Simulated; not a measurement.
The numbers below are computed, except where a source is named.
All-electron atom: Fm71+ in [Ar] 3d10 4s1.

Level of theory: non-relativistic Kohn-Sham, LB94 model potential, spin-polarised, spherical densities, point nucleus; open shells are filled with parallel spins first (spin-orbit coupling, left out, can overturn this in heavy ions); relativity is left out, which matters for an element this heavy (a radial shooting solver on a logarithmic mesh with Libxc functionals).

Energy parts (eV):
kinetic: 724147.31
electron-nucleus: -1542940.53
Hartree: 103466.99
(The LB94 potential has no energy functional, so no total or exchange-correlation energy is given.)

Orbitals (lengths in bohr, moments of r in powers of bohr; <r^-3> diverges for s and p1/2):
orbital,occ.,eigenvalue (eV),<r^4>,<r^2>,<r>,<r^-3>
1s up,1,-124495.8,2.332e-07,0.0003045,0.01510,-
1s down,1,-124493.3,2.332e-07,0.0003045,0.01510,-
2s up,1,-25816.19,0.00003546,0.004617,0.06282,-
2s down,1,-25815.01,0.00003547,0.004617,0.06282,-
2p up,3,-25221.98,0.00002181,0.003378,0.05289,36850
2p down,3,-25221.06,0.00002181,0.003378,0.05289,36850
3s down,1,-9884.154,0.001004,0.02627,0.1521,-
3s up,1,-9882.886,0.001000,0.02624,0.1520,-
3p down,3,-9599.899,0.0008527,0.02375,0.1436,8931
3p up,3,-9598.969,0.0008500,0.02372,0.1435,8941
3d down,5,-9082.588,0.0005205,0.01766,0.1236,1644
3d up,5,-9082.432,0.0005189,0.01764,0.1236,1645
4s down,0,-5195.222,0.01142,0.09143,0.2853,-
4s up,1,-5183.992,0.01147,0.09164,0.2856,-

The highest occupied level is 4s up at -5184.0 eV. The configuration is held as typed, so some empty levels lie below it. For comparison, the ionisation energy in NIST's Atomic Spectra Database is 5860 eV (theoretical). In exact Kohn-Sham theory the highest level is minus the ionisation energy, but local and semilocal functionals leave it too shallow, through self-interaction and a potential that decays too fast; potentials with the right tail come closer. The electron density at the nucleus is 7.227e+05 e/bohr^3. The density falls to 0.001 e/bohr^3 at r = 0.66 bohr. Summed over all electrons, <r^2> = 0.4932 bohr^2, which gives a Langevin (diamagnetic) susceptibility term of -0.391 x 10^-6 cm^3/mol. The spin density at the nucleus is 3338 e/bohr^3 (1s 9, 2s 2, 3s 13, 4s 3315).

Cost: the run behind this took 0.12 s of wall time on one thread (processor not recorded).
